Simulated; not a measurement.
A nudged elastic band was laid between two geometries of BH7N2OSSi (13 atoms, charge 0, multiplicity 1).

Level of theory: RKS PBE0-D4/def2-SVP.

```yaml
movable_images: 5
climbing_image: yes
spring: 5.0 eV/Å²
optimiser: quadratic models (default)
start_path: IDPP
force_threshold: 0.05 eV/Å
iteration_limit: 60
end_points: relaxed
```

Image 0:

```xyz
13
Properties=species:S:1:pos:R:3
N -0.104 -1.159 -0.908
B 0.451 -0.732 0.342
N 0.624 -1.602 1.439
O 0.789 0.605 0.515
Si 0.109 1.910 -0.247
S -2.028 1.864 -0.115
H 0.122 -0.659 -1.758
H -0.310 -2.132 -1.087
H 0.896 -1.241 2.342
H 0.447 -2.594 1.420
H 0.552 3.159 0.425
H 0.542 1.915 -1.679
H -2.069 0.630 -0.674
```

Image 6:

```xyz
13
Properties=species:S:1:pos:R:3
N 0.371 -2.130 -0.683
B 0.418 -0.928 0.062
N 0.425 -0.901 1.480
O 0.455 0.261 -0.668
Si 0.032 1.816 -0.331
S -2.081 2.082 -0.087
H 0.355 -2.112 -1.692
H 0.378 -3.054 -0.279
H 0.520 -0.049 2.012
H 0.393 -1.731 2.052
H 0.590 2.283 0.974
H 0.541 2.645 -1.455
H -2.376 1.782 -1.371
```

Problem. What changes between the two ends?

Solution. No bond is made or broken. The height of N1 over the plane of its neighbours goes from 0.17 to 0.01 Å.

Problem. What energy profile does the band end with?

Solution. It converged. The highest image is number 3 of 0 to 6, 1.6 kcal/mol above the first end and 1.0 kcal/mol above the last; the last end lies 0.7 kcal/mol above the first. A vibrational analysis at the climbing image gives one clearly imaginary mode, 71i cm⁻¹: a first-order saddle point.

```
image  path coordinate (Å)  energy (kcal/mol)  height of N1 over the plane of its neighbours (Å)
    0                 0.00                0.0                                               0.17
    1                 0.64                0.5                                               0.16
    2                 1.28                1.3                                               0.13
    3                 1.91                1.6                                               0.10
    4                 2.60                1.4                                               0.06
    5                 3.29                0.9                                               0.02
    6                 3.97                0.7                                               0.01
```

Problem. What is the geometry of the highest image?

Solution. 
```xyz
13
Properties=species:S:1:pos:R:3
N 0.065 -1.681 -0.862
B 0.488 -0.812 0.178
N 0.526 -1.195 1.537
O 0.876 0.481 -0.173
Si 0.113 1.932 -0.292
S -2.012 1.733 -0.063
H 0.218 -1.431 -1.828
H -0.138 -2.660 -0.724
H 0.781 -0.540 2.261
H 0.269 -2.109 1.878
H 0.508 2.865 0.802
H 0.463 2.524 -1.614
H -2.137 0.857 -1.085
```

Problem. What are the harmonic wavenumbers there?

Solution. 71i, 24, 54, 180, 264, 286, 352, 360, 386, 412, 508, 532, 560, 637, 697, 731, 793, 849, 905, 909, 964, 1072, 1382, 1416, 1589, 1605, 2243, 2245, 2711, 3656, 3666, 3765, 3775 cm⁻¹.

The run took 5.2 min on 2 threads of Intel(R) Xeon(R) Platinum 8488C (Sapphire Rapids), with other jobs on the host, peak memory 0.35 GiB.
